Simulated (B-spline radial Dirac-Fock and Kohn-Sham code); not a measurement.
Z = 99 (einsteinium), transition energy 107 keV. Calculated with a radial atomic solver, using a Dirac-Hartree-Slater potential of the neutral atom with a Latter tail (no hole, which puts coefficients of high multipoles low close above an edge), finite nucleus with surface currents. The K shell is not open to conversion at this energy. Subshells that would emit electrons below 1 keV are left out.

Q: A pure transition shows α(L) = 284, L1/L2 = 0.0529 and L1/L3 = 0.111. What is its multipolarity?
A. E2
B. M2
C. M3
D. M4
E. E3
F. E1
G. M1
H. E4

A: E. For comparison, α(L), L1/L2, L1/L3 are E1 0.0969, 1.37, 1.77; E2 13.1, 0.0626, 0.108; E4 3450, 0.0467, 0.103; M1 5.95, 7.12, 242; M2 78.5, 8.69, 3.86; M3 1200, 7.27, 0.549; M4 16400, 6.04, 0.203.
